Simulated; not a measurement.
Consider the substitution at a C–C bond: `BC(C)N=C=C` + `[OH][Ga]([OH])[Cl]` → `C[O][Ga]([OH])[Cl]` + `BCN=C=C`.

Gas-phase electronic energies from the program, PBE0-D4/def2-TZVP geometries. CCSD(T)/CBS is the MP2 limit (def2-TZVPP, def2-QZVPP) plus CCSD(T) − MP2 in def2-TZVPP, frozen cores. Functionals use def2-TZVPP. For Ga outer-core shells are correlated without core-valence functions, which leaves a few kJ/mol of doubt a bond. Scalar relativity is left out up to krypton. Each species was taken in one conformer, which may not be the lowest.

```csv
level,ΔE (kJ/mol),difference from CCSD(T)/CBS
PBE-D4,56.2,-7.4
ωB97X-V,56.0,-7.6
r2SCAN,57.6,-6.0
PBE0,57.5,-6.1
HF/def2-TZVPP,48.9,-14.7
SCS-MP2/def2-TZVPP,62.6,-1.0
CCSD(T)/def2-TZVPP,61.6,-2.0
MP2/def2-QZVPP,69.9,6.3
SCS-MP2/def2-QZVPP,63.9,0.3
CCSD/CBS(def2),62.3,-1.3
CCSD(T)/CBS,63.6,0
```

Largest T1 diagnostic among the species: 0.013.

In def2-TZVPP, CCSD(T) changes the Hartree–Fock value by +12.7 kJ/mol (the triples alone add +1.3 kJ/mol) and MP2 changes it by +19.8 kJ/mol.

CCSD(T)/CBS has its own doubt, a few kJ/mol and more with outer-core shells, so smaller differences from it don't rank the levels.

Wall times of runs on species here: CCSD(T)/def2-TZVPP single point (4 runs), 7.5 s to 14 min each. They ran on 2 to 4 threads of AMD EPYC 7R13 or Arm Neoverse V2 (where recorded), plus one NVIDIA H100 GPU for one of the runs. Some shared hosts and GPUs; development build.
